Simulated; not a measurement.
The input (input.yaml):

```yaml
crystal:
  periodic: [false, false, false]
  atoms:
    - { symbol: B, position_ang: [0.122084, -0.326653, 0.000918] }
    - { symbol: H, position_ang: [0.026352, -0.687913, 1.13658] }
    - { symbol: Cl, position_ang: [1.726821, -0.341617, -0.766551] }
    - { symbol: O, position_ang: [-0.955485, -0.066284, -0.803601] }
    - { symbol: H, position_ang: [-1.783339, -0.16159, -0.289503] }
    - { symbol: P, position_ang: [0.36974, 2.542434, 1.219012] }
    - { symbol: H, position_ang: [1.771704, 2.27106, 1.348173] }
    - { symbol: H, position_ang: [0.414041, 2.488693, -0.209969] }
    - { symbol: H, position_ang: [0.027382, 1.165671, 1.367341] }
basis:
  gaussian: { orbitals: "6-31G*" }
hamiltonian:
  xc: revpbe
  dispersion: d4
relax:
  f_tol: 0.03
  max_steps: 50
```

Run as:

```bash
$ dft run input.yaml --threads 1 --pin off --max-ram 2048MiB --backend cpu --events-out ev --progress --plain --runs-dir out
```

Hardware: 1 thread of Arm Neoverse V1, with other jobs on the host.

Task: Roughly how long does this run take, and how much memory?

Result: 76 s, with a peak of 0.14 GiB, for 25 ionic steps.
